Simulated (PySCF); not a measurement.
Start geometry of `C[C@H](F)[GeH2][SiH3]` from GFN2-xTB (Å):
```
atom  x, y, z in Å
C1     1.6329   -1.0908   -0.0324
C2     1.3132    0.4160   -0.0629
F3     1.3499    0.9115    1.2391
Ge4   -0.4809    0.8956   -0.7290
Si5   -2.2147   -0.0346    0.5921
H6     1.5843   -1.4456   -1.0562
H7     0.8720   -1.5884    0.5569
H8     2.6084   -1.2576    0.3895
H9     2.1066    0.9627   -0.5773
H10   -0.4997    2.4006   -0.7933
H11   -0.5163    0.4976   -2.1811
H12   -2.0802    0.4414    1.9871
H13   -3.5502    0.3639    0.0665
H14   -2.1327   -1.4874    0.5931
```

**Question.** What comes out of this run: PBE0-D3(BJ)/def2-SVP geometry optimisation, gas phase (PySCF)?

**Answer.** 
```
atom  x, y, z in Å
C1     1.6634   -0.8260   -0.3016
C2     1.3545    0.6507   -0.2725
F3     1.3936    1.1037    1.0414
Ge4   -0.4493    1.1268   -0.9573
Si5   -2.0204    0.3595    0.6563
H6     1.7073   -1.1902   -1.3391
H7     0.8993   -1.4092    0.2351
H8     2.6371   -1.0215    0.1748
H9     2.1207    1.2124   -0.8350
H10   -0.5332    2.6573   -1.1160
H11   -0.6724    0.4756   -2.3390
H12   -1.8280    1.0965    1.9403
H13   -3.4214    0.5693    0.1787
H14   -1.8155   -1.1016    0.9029
```

The energy falls by 15.4 kJ/mol over 16 energy and gradient evaluations, the largest force component goes from 0.0336 to 7.2e-05 Eh/bohr, and the atoms move by 0.165 Å rms after alignment. The bond that changes most is Si5–H14 (SiH3 silicon to Si–H hydrogen), which lengthens by 0.041 Å. Bonds longer at the end by more than 0.005 Å: 11 of 13; shorter: 1. Among the angles that change most is H10–Ge4–H11, from 102.9° to 108.6°. Among the dihedrals that turn most is C1–C2–Ge4–H11, from -66° to -51°. Rotational constants go from 3165, 1551, 1352 to 2991, 1647, 1373 MHz. The orientation of the end geometry is arbitrary; only internal coordinates are fixed.

The run used 137 basis functions and 87 SCF cycles in all.

Whether it is a minimum is left open (no frequencies). The numbers are those of one conformer.

The PBE0-D3(BJ)/def2-SVP geometry optimisation behind this (14 atoms in its input) needed 2.2 min (wall time) on one thread of Arm Neoverse V2, with a peak memory of 0.54 GiB. The host was shared with other jobs, which can slow a run.
